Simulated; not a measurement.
Calculated with an electronic-structure code (gas phase, PBE0-D4/def2-TZVP geometries, no zero-point term in ΔE). CBS: MP2 limit from def2 TZ/QZ plus the TZ coupled-cluster correction, frozen cores. This one scheme is used for every species. DFT in def2-TZVPP. One conformer a species, not always the lowest.

Consider the hydrogenolysis of a B–N bond: `CN(C)BN` + H₂ → `BN(C)C` + NH₃.

| level | ΔE (kcal/mol) |
| --- | --- |
| PBE0-D4 | 15.1 |
| HF/def2-QZVPP | 11.6 |

Question: What does CCSD(T)/CBS give? (Best estimate.)

Answer: The calculation gave: +14.1 kcal/mol. The listed levels differ from it by 1.0, -2.5 kcal/mol.

Largest T1 diagnostic among the species: 0.012.

At CCSD(T), def2-SVP lies +1.4 kcal/mol from the extrapolated value and def2-TZVPP −0.3 kcal/mol. Leaving LDA and LC-ωPBE aside and taking each functional with its dispersion term where it has one, the values, not all of them listed here, spread over 1.9 kcal/mol, from B2PLYP to r2SCAN-D4. LDA lies +3.7 kcal/mol from PBE without D4. In def2-TZVPP, CCSD(T) changes the Hartree–Fock value by +2.2 kcal/mol (the triples alone add +0.6 kcal/mol) and MP2 changes it by +3.6 kcal/mol.

CCSD(T)/CBS has its own doubt, a few kJ/mol and more with outer-core shells, so smaller differences from it don't rank the levels.

Wall times of runs on species here (2 to 14 atoms): LC-wPBE/def2-TZVPP single point, 0.75 s on 2 threads; CCSD(T)/def2-TZVPP single point (4 runs), 0.1 s to 3.8 min each on 2 to 4 threads. The processor was AMD EPYC 7R13 (where recorded). Some hosts were shared with other jobs. The program was a development build.
